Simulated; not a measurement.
Breaking the Ga1–H2 bond in FGaH4O (SMILES O.[F][GaH2]) (multiplicity 1 held, fragments rigid). Energies count from the point at 1.557 Å.
Geometry at that point (charge 0, multiplicity 1):
| atom | x (Å) | y (Å) | z (Å) |
|---|---|---|---|
| Ga | 0.3546 | -0.4193 | -0.0457 |
| H | 0.6278 | -1.1926 | 1.2783 |
| H | 1.2666 | -0.1870 | -1.2956 |
| F | -1.4140 | -0.2832 | -0.4327 |
| O | 0.0384 | 1.6280 | 0.6115 |
| H | -0.9085 | 1.5997 | 0.3859 |
| H | 0.4416 | 2.3020 | 0.0500 |

R- and RO- levels are restricted; in cc, def2 and unpolarised 6-31G sets they are followed outwards from rest. Active spaces are followed from a long bond inwards. Levels need not reach the same state.

Correlated levels freeze the cores. Filled d and f shells under p-block atoms count as core.

Programs: an electronic-structure code (Gaussian orbitals). Values without a source in brackets are computed.

Energies in kcal/mol.

```csv
R (Å),R-HF/cc-pVDZ,R-SCS-MP2/cc-pVDZ,R-CCSD/cc-pVDZ,"CASSCF(2,2)/cc-pVDZ","SC-NEVPT2 on CASSCF(2,2)/cc-pVDZ","FIC-MRCISD+Q on CASSCF(2,2)/cc-pVDZ"
1.246,28.7,29.3,29.5,30.6,29.9,29.4
1.402,5.8,6.1,6.3,6.9,6.6,6.2
1.557,0.0,0.0,0.0,0.0,0.0,0.0
1.713,3.4,2.9,2.7,1.9,2.2,2.7
1.869,11.7,10.6,10.0,8.4,8.9,10.0
2.103,28.1,26.0,24.5,21.4,22.5,24.3
2.336,45.8,42.2,39.5,34.9,36.5,38.9
2.726,73.5,66.7,60.7,53.7,55.9,59.2
3.115,97.0,85.7,75.1,65.9,68.7,72.3
3.582,119.6,101.2,84.7,73.1,76.3,80.1
4.205,142.0,110.5,89.8,76.3,79.7,83.5
4.984,160.4,107.1,91.5,77.0,80.5,84.3
```

Doubts at one or more of the structures used: a restricted determinant that unrestricted orbitals would lower (R-HF/cc-pVDZ, R-SCS-MP2/cc-pVDZ, R-CCSD/cc-pVDZ); other coupled-cluster roots lie near (R-CCSD/cc-pVDZ); T1 above 0.05 (R-CCSD/cc-pVDZ).

The program is a quantum-chemistry and plane-wave code.
